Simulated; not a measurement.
Results of a calculation; reference values are marked as such.
All-electron atom: the potassium ion K16+ in [He] 2s1. Level of theory: non-relativistic Kohn-Sham, LDA (Slater exchange, Perdew-Wang correlation), spin-unpolarised, spherical densities, point nucleus; without spin polarisation the odd electron is poorly described (a radial shooting solver on a logarithmic mesh with Libxc functionals).

Unscreened Slater integrals over Kohn-Sham orbitals (eV).

| integral | value |
|---|---|
| F0(2s,2s) | 72.497 |
| F0(2s,1s) | 101.29 |
| G0(2s,1s) | 10.141 |
| F0(1s,1s) | 315.56 |

The calculation behind this needed 0.02 s of wall time on one thread (processor not recorded).
